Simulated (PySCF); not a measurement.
An unknown is described by computed data only.

Formula: C6H16N2Si.

- UV, first state: lowest singlet excitation: 5.86 eV (212 nm, f = 0.021) [TDDFT CAM-B3LYP/def2-SVPD]
- 1H NMR: chemical shifts (computed TMS as zero) by class: 5.89 (1 H), 5.36 (1 H), 5.30 (1 H), 4.08 (2 H), 2.93 (2 H), 2.39 (6 H), 2.30 (3 H) ppm [GIAO HF/pcSseg-1]
- UV, strongest line: among the 10 lowest singlet transitions: S5 at 6.62 eV (187 nm, f = 0.068) [TDDFT CAM-B3LYP/def2-SVPD]
- Triplet: lowest triplet excitation (Tamm–Dancoff): 4.39 eV [TDA CAM-B3LYP/def2-SVPD]
- NMR, other nuclei: isotropic shieldings of nuclei other than C and H, by class: 252 (1 N), 261 (1 N), 416 (1 Si) ppm [GIAO HF/pcSseg-1]
- Dipole: 0.57 D [CAM-B3LYP/def2-SVPD]
- Valence photoelectron: vertical ionisation energy: 8.14 eV [ΔSCF CAM-B3LYP/def2-SVPD]
- 13C NMR: chemical shifts (computed TMS as zero) by class: 148.5 (1 C), 124.1 (1 C), 47.2 (1 C), 34.7 (2 C), 31.0 (1 C) ppm [GIAO HF/pcSseg-1]
- Rotational structure: rotational constants A, B, C: 2.004, 0.809, 0.672 GHz [PBE0-D3(BJ)/def2-SVP]

Electronic properties: PySCF, gas phase, density fitting. Levels stand in brackets. Geometry: PBE0-D3(BJ)/def2-SVP, one conformer, isolated molecule. NMR classes are plain means over equivalent atoms (diastereotopic ones count apart unless rotation or inversion swaps them), as if these changed places fast.

Q: Give a SMILES that accounts for the data.

A: Numbering: `[CH2:1]=[CH:2][CH2:3][N:4]([CH3:5])[SiH2:6][N:7]([CH3:8])[CH3:9]`. Its formula, C6H16N2Si, gives 1 degree of unsaturation: 0 rings and 1 π bond in the structure found. 6 carbons fall into 5 classes; from least to most shielded: alkene CH carbon [C2] (148.5 ppm), terminal =CH2 carbon [C1] (124.1 ppm), sp3 carbon bound to nitrogen [C3] (47.2 ppm), N-methyl carbon [C8/C9] (34.7 ppm, 2 C), N-methyl carbon [C5] (31.0 ppm). Hydrogen classes from least to most shielded: 1 H on an alkene CH carbon, C2 (5.89 ppm), 1 H on a terminal =CH2 carbon, C1 (5.36 ppm), 1 H on a terminal =CH2 carbon, C1 (5.30 ppm), 2 H on an SiH2 silicon, Si6 (4.08 ppm), 2 H on an sp3 carbon bound to nitrogen, C3 (2.93 ppm, a mean of values up to 0.7 ppm apart in this geometry), 6 H on 2 N-methyl carbons, C8/C9 (2.39 ppm, a mean of values up to 0.7 ppm apart in this geometry), 3 H on an N-methyl carbon, C5 (2.30 ppm, a mean of values up to 0.7 ppm apart in this geometry). The other shieldings belong to: 252 ppm, silicon-bound nitrogen [N4]; 261 ppm, silicon-bound nitrogen [N7]; 416 ppm, SiH2 silicon [Si6]. The first electron is taken from the HOMO, whose largest Löwdin shares are 0.36 on a silicon-bound nitrogen, 0.18 on a silicon-bound nitrogen, 0.07 on the SiH2 silicon and 0.06 on an N-methyl carbon. The optimised geometry has point group C1 and is an asymmetric top. Structure: `CN([SiH2]N(CC=C)C)C`. Computed isomers that give other values at the same levels: `CN[SiH2]N1CCC[C@H]1C` (rotational constant A: 2.492 GHz; this holds for the one conformer computed); `CN(C)[SiH2]N1CCCC1` (rotational constant A: 3.009 GHz; this holds for the one conformer computed). The assignments are read from this structure; whether some other isomer fits the data as well wasn't checked.

Shape of the structure used: `[CH2:1]=[CH:2][CH2:3][N:4]([CH3:5])[SiH2:6][N:7]([CH3:8])[CH3:9]`: C1–C2–C3–N4 122°, C2–C3–N4–C5 -67°, C3–N4–Si6–N7 -53°, N4–Si6–N7–C8 138°.

Wall times with 25 atoms in the input: HF/pcSseg-1 NMR shielding, 27 s; PBE0-D3(BJ)/def2-SVP geometry optimisation (3 runs), 4.9 to 6 min each; TDDFT CAM-B3LYP/def2-SVPD, 6.6 min. They ran on one thread of Arm Neoverse V1. The times give a sense of scale, and aren't a controlled comparison. The hosts were shared, so the times are rough.
